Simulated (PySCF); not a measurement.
PySCF job for C₃H₆F₂Si, SMILES FC(F)=CC[SiH3], PBE/def2-TZVP. Geometry optimised at PBE0-D3(BJ)/def2-SVP. This is a generated structure with no PubChem entry under its InChIKey; it may be hypothetical. One conformer was computed; it need not be the lowest.

```python
import numpy as np
from pyscf import gto, scf, dft, lo
from pyscf.data import radii
from pyscf.prop.polarizability import rks as pol

mol = gto.M(
    atom='''
    F     1.89814224   -0.52116173   -0.47446980
    C     1.33420651    0.24833957    0.43044548
    F     2.13847788    0.41311756    1.45394480
    C     0.12418810    0.78417349    0.31900023
    C    -0.79002166    0.55758459   -0.83971900
    Si   -2.20694356   -0.62704864   -0.40739769
    H    -0.20567003    1.39559259    1.16182866
    H    -1.23005103    1.51091159   -1.17782413
    H    -0.24112081    0.13866506   -1.69785276
    H    -2.96863130   -0.09795745    0.76559223
    H    -3.14241414   -0.76693347   -1.56627343
    H    -1.65472136   -1.96978568   -0.05553803
    ''',
    basis='def2-TZVP',
    charge=0,
    spin=0,
    max_memory=1600,
    verbose=4,
)
mf = dft.RKS(mol, xc='pbe').density_fit(auxbasis='def2-universal-jkfit')
mf.grids.level = 3
mf.conv_tol = 1e-10
mf.max_cycle = 100
mf.kernel()
mf.analyze()

# [left out here: the lines that compute and print the populations, bond orders and multipoles]
```

Program output:

```
PySCF version 2.14.0

[INPUT] verbose = 4
[INPUT] num. atoms = 12
[INPUT] num. electrons = 56
[INPUT] charge = 0
[INPUT] spin (= nelec alpha-beta = 2S) = 0
[INPUT] symmetry False subgroup None
[INPUT] Mole.unit = angstrom
[INPUT] Symbol           X                Y                Z      unit          X                Y                Z       unit  Magmom
[INPUT]  1 F      1.898142240000  -0.521161730000  -0.474469800000 AA    3.586968979068  -0.984852936305  -0.896617976377 Bohr   0.0
[INPUT]  2 C      1.334206510000   0.248339570000   0.430445480000 AA    2.521284897512   0.469293773192   0.813424068757 Bohr   0.0
[INPUT]  3 F      2.138477880000   0.413117560000   1.453944800000 AA    4.041137516641   0.780679045649   2.747557472236 Bohr   0.0
[INPUT]  4 C      0.124188100000   0.784173490000   0.319000230000 AA    0.234681496930   1.481873130244   0.602823068373 Bohr   0.0
[INPUT]  5 C     -0.790021660000   0.557584590000  -0.839719000000 AA   -1.492924569874   1.053682166378  -1.586838931594 Bohr   0.0
[INPUT]  6 Si    -2.206943560000  -0.627048640000  -0.407397690000 AA   -4.170518900773  -1.184950196381  -0.769870057880 Bohr   0.0
[INPUT]  7 H     -0.205670030000   1.395592590000   1.161828660000 AA   -0.388660028731   2.637287776572   2.195537971070 Bohr   0.0
[INPUT]  8 H     -1.230051030000   1.510911590000  -1.177824130000 AA   -2.324459565939   2.855209103531  -2.225765028604 Bohr   0.0
[INPUT]  9 H     -0.241120810000   0.138665060000  -1.697852760000 AA   -0.455652293833   0.262038986446  -3.208476716237 Bohr   0.0
[INPUT] 10 H     -2.968631300000  -0.097957450000   0.765592230000 AA   -5.609900121812  -0.185112752361   1.446759637795 Bohr   0.0
[INPUT] 11 H     -3.142414140000  -0.766933470000  -1.566273430000 AA   -5.938302094561  -1.449294214062  -2.959827818883 Bohr   0.0
[INPUT] 12 H     -1.654721360000  -1.969785680000  -0.055538030000 AA   -3.126970182868  -3.722355459290  -0.104951666198 Bohr   0.0

nuclear repulsion = 286.567641048795
[...]
MO #210 energy= 7.23538319919308   occ= 0
MO #211 energy= 7.33825413731706   occ= 0
MO #212 energy= 7.75743028425511   occ= 0
MO #213 energy= 8.10206267369234   occ= 0
MO #214 energy= 8.20322910863958   occ= 0
MO #215 energy= 8.23387705858844   occ= 0
MO #216 energy= 8.26965762725161   occ= 0
MO #217 energy= 8.58512704947227   occ= 0
MO #218 energy= 8.61229611817009   occ= 0
MO #219 energy= 8.74953885517273   occ= 0
MO #220 energy= 8.77560486955028   occ= 0
MO #221 energy= 8.82076200442952   occ= 0
MO #222 energy= 8.85939100800661   occ= 0
MO #223 energy= 10.9111654766916   occ= 0
MO #224 energy= 22.0135405869669   occ= 0
MO #225 energy= 22.079099566175    occ= 0
MO #226 energy= 22.8086237795605   occ= 0
MO #227 energy= 56.6320960160357   occ= 0
MO #228 energy= 56.8051910739196   occ= 0
 ** Mulliken pop on meta-lowdin orthogonal AOs  **
 ** Mulliken pop  **
pop of  0 F 1s            1.99995
pop of  0 F 2s            1.81995
pop of  0 F 3s            0.00474
pop of  0 F 4s            0.00071
pop of  0 F 5s            0.00003
pop of  0 F 2px           1.85450
pop of  0 F 2py           1.77782
pop of  0 F 2pz           1.74475
pop of  0 F 3px           0.00292
pop of  0 F 3py           0.00207
pop of  0 F 3pz           0.00272
pop of  0 F 4px           0.00011
pop of  0 F 4py           0.00014
pop of  0 F 4pz           0.00017
pop of  0 F 3dxy          0.00138
pop of  0 F 3dyz          0.00267
pop of  0 F 3dz^2         0.00139
pop of  0 F 3dxz          0.00179
pop of  0 F 3dx2-y2       0.00097
pop of  0 F 4dxy          0.00017
pop of  0 F 4dyz          0.00032
pop of  0 F 4dz^2         0.00014
pop of  0 F 4dxz          0.00020
pop of  0 F 4dx2-y2       0.00008
pop of  0 F 4f-3          0.00002
pop of  0 F 4f-2          0.00013
pop of  0 F 4f-1          0.00009
pop of  0 F 4f+0          0.00004
pop of  0 F 4f+1          0.00006
pop of  0 F 4f+2          0.00006
pop of  0 F 4f+3          0.00003
pop of  1 C 1s            1.99986
pop of  1 C 2s            0.85754
pop of  1 C 3s            0.01028
pop of  1 C 4s            0.00077
pop of  1 C 5s            0.00022
pop of  1 C 2px           0.90891
pop of  1 C 2py           0.95786
pop of  1 C 2pz           0.72105
pop of  1 C 3px           0.01175
pop of  1 C 3py           0.00676
pop of  1 C 3pz           0.01245
pop of  1 C 4px           0.00066
pop of  1 C 4py           0.00031
pop of  1 C 4pz           0.00068
pop of  1 C 3dxy          0.00317
pop of  1 C 3dyz          0.00303
pop of  1 C 3dz^2         0.00434
pop of  1 C 3dxz          0.00234
pop of  1 C 3dx2-y2       0.00374
pop of  1 C 4dxy          0.00028
pop of  1 C 4dyz          0.00021
pop of  1 C 4dz^2         0.00020
pop of  1 C 4dxz          0.00087
pop of  1 C 4dx2-y2       0.00023
pop of  1 C 4f-3          0.00083
pop of  1 C 4f-2          0.00060
pop of  1 C 4f-1          0.00051
pop of  1 C 4f+0          0.00030
pop of  1 C 4f+1          0.00063
pop of  1 C 4f+2          0.00056
pop of  1 C 4f+3          0.00045
pop of  2 F 1s            1.99995
pop of  2 F 2s            1.81836
pop of  2 F 3s            0.00489
pop of  2 F 4s            0.00074
pop of  2 F 5s            0.00003
pop of  2 F 2px           1.77723
pop of  2 F 2py           1.90592
pop of  2 F 2pz           1.69081
pop of  2 F 3px           0.00274
pop of  2 F 3py           0.00269
pop of  2 F 3pz           0.00235
pop of  2 F 4px           0.00012
pop of  2 F 4py           0.00014
pop of  2 F 4pz           0.00018
pop of  2 F 3dxy          0.00074
pop of  2 F 3dyz          0.00111
pop of  2 F 3dz^2         0.00203
pop of  2 F 3dxz          0.00356
pop of  2 F 3dx2-y2       0.00093
pop of  2 F 4dxy          0.00006
pop of  2 F 4dyz          0.00011
pop of  2 F 4dz^2         0.00022
pop of  2 F 4dxz          0.00044
pop of  2 F 4dx2-y2       0.00012
pop of  2 F 4f-3          0.00002
pop of  2 F 4f-2          0.00006
pop of  2 F 4f-1          0.00003
pop of  2 F 4f+0          0.00005
pop of  2 F 4f+1          0.00018
pop of  2 F 4f+2          0.00010
pop of  2 F 4f+3          0.00002
pop of  3 C 1s            1.99985
pop of  3 C 2s            0.98012
pop of  3 C 3s            0.00380
pop of  3 C 4s            0.00075
pop of  3 C 5s            0.00012
pop of  3 C 2px           1.03237
pop of  3 C 2py           1.11037
pop of  3 C 2pz           1.07805
pop of  3 C 3px           0.00534
pop of  3 C 3py           0.00544
pop of  3 C 3pz           0.00473
pop of  3 C 4px           0.00157
pop of  3 C 4py           0.00056
pop of  3 C 4pz           0.00044
pop of  3 C 3dxy          0.00187
pop of  3 C 3dyz          0.00123
pop of  3 C 3dz^2         0.00112
pop of  3 C 3dxz          0.00085
pop of  3 C 3dx2-y2       0.00124
pop of  3 C 4dxy          0.00023
pop of  3 C 4dyz          0.00024
pop of  3 C 4dz^2         0.00018
pop of  3 C 4dxz          0.00044
pop of  3 C 4dx2-y2       0.00026
pop of  3 C 4f-3          0.00053
pop of  3 C 4f-2          0.00043
pop of  3 C 4f-1          0.00040
pop of  3 C 4f+0          0.00011
pop of  3 C 4f+1          0.00053
pop of  3 C 4f+2          0.00031
pop of  3 C 4f+3          0.00039
pop of  4 C 1s            1.99985
pop of  4 C 2s            1.04411
pop of  4 C 3s            0.00170
pop of  4 C 4s            0.00216
pop of  4 C 5s            0.00017
pop of  4 C 2px           1.13381
pop of  4 C 2py           1.15393
pop of  4 C 2pz           1.07396
pop of  4 C 3px           0.00221
pop of  4 C 3py           0.00169
pop of  4 C 3pz           0.00200
pop of  4 C 4px           0.00082
pop of  4 C 4py           0.00045
pop of  4 C 4pz           0.00050
pop of  4 C 3dxy          0.00115
pop of  4 C 3dyz          0.00087
pop of  4 C 3dz^2         0.00104
pop of  4 C 3dxz          0.00077
pop of  4 C 3dx2-y2       0.00016
pop of  4 C 4dxy          0.00021
pop of  4 C 4dyz          0.00027
pop of  4 C 4dz^2         0.00025
pop of  4 C 4dxz          0.00025
pop of  4 C 4dx2-y2       0.00034
pop of  4 C 4f-3          0.00019
pop of  4 C 4f-2          0.00059
pop of  4 C 4f-1          0.00007
pop of  4 C 4f+0          0.00006
pop of  4 C 4f+1          0.00067
pop of  4 C 4f+2          0.00015
pop of  4 C 4f+3          0.00031
pop of  5 Si 1s           1.99998
pop of  5 Si 2s           1.99955
pop of  5 Si 3s           1.09753
pop of  5 Si 4s           0.00329
pop of  5 Si 5s           0.00025
pop of  5 Si 2px          1.99978
pop of  5 Si 2py          1.99978
pop of  5 Si 2pz          1.99978
pop of  5 Si 3px          0.76635
pop of  5 Si 3py          0.79625
pop of  5 Si 3pz          0.84744
pop of  5 Si 4px          0.00739
pop of  5 Si 4py          0.00749
pop of  5 Si 4pz          0.00742
pop of  5 Si 5px          0.00078
pop of  5 Si 5py          0.00059
pop of  5 Si 5pz          0.00051
pop of  5 Si 6px          0.00010
pop of  5 Si 6py          0.00009
pop of  5 Si 6pz          0.00008
pop of  5 Si 3dxy         0.00505
pop of  5 Si 3dyz         0.00264
pop of  5 Si 3dz^2        0.00402
pop of  5 Si 3dxz         0.00739
pop of  5 Si 3dx2-y2      0.00313
pop of  5 Si 4dxy         0.00116
pop of  5 Si 4dyz         0.00078
pop of  5 Si 4dz^2        0.00085
pop of  5 Si 4dxz         0.00250
pop of  5 Si 4dx2-y2      0.00155
pop of  5 Si 4f-3         0.00021
pop of  5 Si 4f-2         0.00039
pop of  5 Si 4f-1         0.00009
pop of  5 Si 4f+0         0.00004
pop of  5 Si 4f+1         0.00076
pop of  5 Si 4f+2         0.00027
pop of  5 Si 4f+3         0.00035
pop of  6 H 1s            0.84933
pop of  6 H 2s            0.00498
pop of  6 H 3s            0.00283
pop of  6 H 2px           0.00020
pop of  6 H 2py           0.00046
pop of  6 H 2pz           0.00050
pop of  7 H 1s            0.85783
pop of  7 H 2s            0.00398
pop of  7 H 3s            0.00252
pop of  7 H 2px           0.00017
pop of  7 H 2py           0.00046
pop of  7 H 2pz           0.00015
pop of  8 H 1s            0.85585
pop of  8 H 2s            0.00425
pop of  8 H 3s            0.00257
pop of  8 H 2px           0.00021
pop of  8 H 2py           0.00018
pop of  8 H 2pz           0.00039
pop of  9 H 1s            1.07512
pop of  9 H 2s            0.00290
pop of  9 H 3s            0.00052
pop of  9 H 2px           0.00081
pop of  9 H 2py           0.00042
pop of  9 H 2pz           0.00197
pop of  10 H 1s           1.07481
pop of  10 H 2s           0.00317
pop of  10 H 3s           0.00058
pop of  10 H 2px          0.00122
pop of  10 H 2py          0.00004
pop of  10 H 2pz          0.00194
pop of  11 H 1s           1.07116
pop of  11 H 2s           0.00310
pop of  11 H 3s           0.00049
pop of  11 H 2px          0.00051
pop of  11 H 2py          0.00253
pop of  11 H 2pz          0.00019
 [note: PySCF takes these on meta-Lowdin orbitals]
 ** Mulliken atomic charges  **
charge of    0F =     -0.22014
charge of    1C =      0.48859
charge of    2F =     -0.21591
charge of    3C =     -0.23386
charge of    4C =     -0.42471
charge of    5Si =      0.43439
charge of    6H =      0.14169
charge of    7H =      0.13489
charge of    8H =      0.13655
charge of    9H =     -0.08174
charge of   10H =     -0.08177
charge of   11H =     -0.07798
Dipole moment(X, Y, Z, Debye): -0.70265,  0.78862, -0.44699
Mulliken charges [-0.1318  0.3284 -0.1278 -0.2535 -0.2689  0.1388  0.1328  0.1256  0.1303
 -0.0259 -0.0276 -0.0204] spin [0. 0. 0. 0. 0. 0. 0. 0. 0. 0. 0. 0.]
lowdin charges [ 0.2503 -0.5112  0.252  -0.2248 -0.3892  0.2475  0.1589  0.1533  0.1551
 -0.0308 -0.0322 -0.0289] spin [0. 0. 0. 0. 0. 0. 0. 0. 0. 0. 0. 0.]
meta_lowdin charges [-0.2201  0.4886 -0.2159 -0.2339 -0.4247  0.4344  0.1417  0.1349  0.1366
 -0.0817 -0.0818 -0.078 ] spin [0. 0. 0. 0. 0. 0. 0. 0. 0. 0. 0. 0.]
IAO charges [-0.2315  0.5171 -0.2275 -0.271  -0.5336  0.5684  0.1728  0.1639  0.1656
 -0.1094 -0.1093 -0.1055] spin [0. 0. 0. 0. 0. 0. 0. 0. 0. 0. 0. 0.]
bond order F1-C2: Mayer 1.169, Wiberg (Lowdin) 1.822
bond order C2-F3: Mayer 1.160, Wiberg (Lowdin) 1.836
bond order F1-C4: Mayer -0.006, Wiberg (Lowdin) 0.177
bond order C2-C4: Mayer 1.848, Wiberg (Lowdin) 1.961
bond order F3-C4: Mayer 0.025, Wiberg (Lowdin) 0.178
bond order C2-C5: Mayer 0.032, Wiberg (Lowdin) 0.236
bond order C4-C5: Mayer 0.991, Wiberg (Lowdin) 1.286
bond order C4-Si6: Mayer 0.025, Wiberg (Lowdin) 0.185
bond order C5-Si6: Mayer 0.986, Wiberg (Lowdin) 1.153
bond order C2-H7: Mayer 0.024, Wiberg (Lowdin) 0.131
bond order C4-H7: Mayer 0.929, Wiberg (Lowdin) 0.810
bond order C5-H8: Mayer 0.921, Wiberg (Lowdin) 0.829
bond order C5-H9: Mayer 0.929, Wiberg (Lowdin) 0.829
bond order Si6-H10: Mayer 0.948, Wiberg (Lowdin) 0.953
bond order Si6-H11: Mayer 0.942, Wiberg (Lowdin) 0.951
bond order Si6-H12: Mayer 0.948, Wiberg (Lowdin) 0.954
dipole / D [-0.7026  0.7886 -0.447 ] traceless quadrupole (Buckingham) / D A [[-3.5631 -1.7527 -0.7125]
 [-1.7527  1.903  -0.067 ]
 [-0.7125 -0.067   1.6601]]
ESP charges [-0.1099  0.3807 -0.1411 -0.4783 -0.087   0.1963  0.2153  0.1045  0.0934
 -0.0541 -0.0749 -0.045 ]
Isotropic polarizability 67.5882111015
Polarizability anisotropy 24.3843759069
 [note: PySCF takes this from the diagonal elements only, so it depends on the axes; the off-diagonal elements (xy 1.34, xz 7.68, yz 2.36 bohr^3) make the true anisotropy larger]
```

Self-consistency was reached.
